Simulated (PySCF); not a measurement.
Cl2Sb, doublet, geometry from GFN2-xTB (the spin is typed, not shown lowest) (core potentials on Sb).

Here is a job for PySCF.
```python
from pyscf import gto, scf, dft

mol = gto.Mole()
mol.atom = '''
    Sb    0.405002   -0.023054    0.496897
    Cl    0.725548    0.355362   -1.816982
    Cl   -1.940554   -0.286199    0.326292
'''
mol.basis = 'def2-sv(p)'
mol.ecp = {'Sb': 'def2-sv(p)'}
mol.charge = 0
mol.spin = 1
mol.verbose = 4
mol.build()

mf = dft.UKS(mol)
mf.xc = 'blyp'
mf.kernel()
mf.analyze()
```

Question: What is the computed nuclear repulsion energy (BLYP/def2-SV(P) run with PySCF)?

Answer: 218.8104 Eh

Question: What <S^2> does BLYP/def2-SV(P) give?

Answer: 0.751

Question: What is the computed number of basis functions (BLYP/def2-SV(P))?

Answer: 62

The <S^2> belongs to the state on which the SCF converged, which isn't shown to be the lowest. The nuclear repulsion and the number of basis functions don't depend on that state.
